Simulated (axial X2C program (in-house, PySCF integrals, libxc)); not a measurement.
TsS: a run with one poor setting

Calculated with an axial X2C code built on PySCF integrals. Spin-free means the one-electron spin-free X2C Hamiltonian. Basis: Ts dyall-v2z [12s14p10d6f], S dyall-v2z [6s7p1d] (cores contracted in-house); Gaussian nuclei, density fitting, unrestricted open shells. Masses: Ts 294 u (mass number), S 31.972 u.

One setting of this run was spoiled on purpose, so its numbers are not properties of TsS. Level: MP2, scalar-relativistic; state M_S = 1/2, Λ = 1 (beyond evenly filled blocks: π+α, π+β, π-α).

| R (Å) | E − E(lowest point) (eV) |
| --- | --- |
| 2.287 | 0.6028 |
| 2.392 | 0.1903 |
| 2.471 | 0.0443 |
| 2.550 | 0.0000 |
| 2.629 | 0.0476 |
| 2.721 | 0.2303 |
| 2.813 | 0.4569 |
| 2.931 | 0.7003 |
| 3.076 | 0.9127 |
| 3.286 | 1.1059 |

Fit: Re 2.549 Å, ωe 410.8 cm⁻¹, residual 82 microhartree, De 1.39 eV.

23 electrons were correlated into 63 virtual spinors.

Problem. Which setting was spoiled?
A. an excited determinant was followed
B. integration grid too coarse
C. virtual space cut too low
D. density fitting set too sparse
E. too few iterations allowed

Solution. C. Virtual space cut too low: only virtuals below 3 hartree against the usual 25.

Time and hardware: of two timed runs behind this (inputs of 2 atoms), the shorter took 5.9 s of wall time and the longer 28 s, on one thread of Arm Neoverse V1. The hosts were shared with other jobs, which can slow a run.
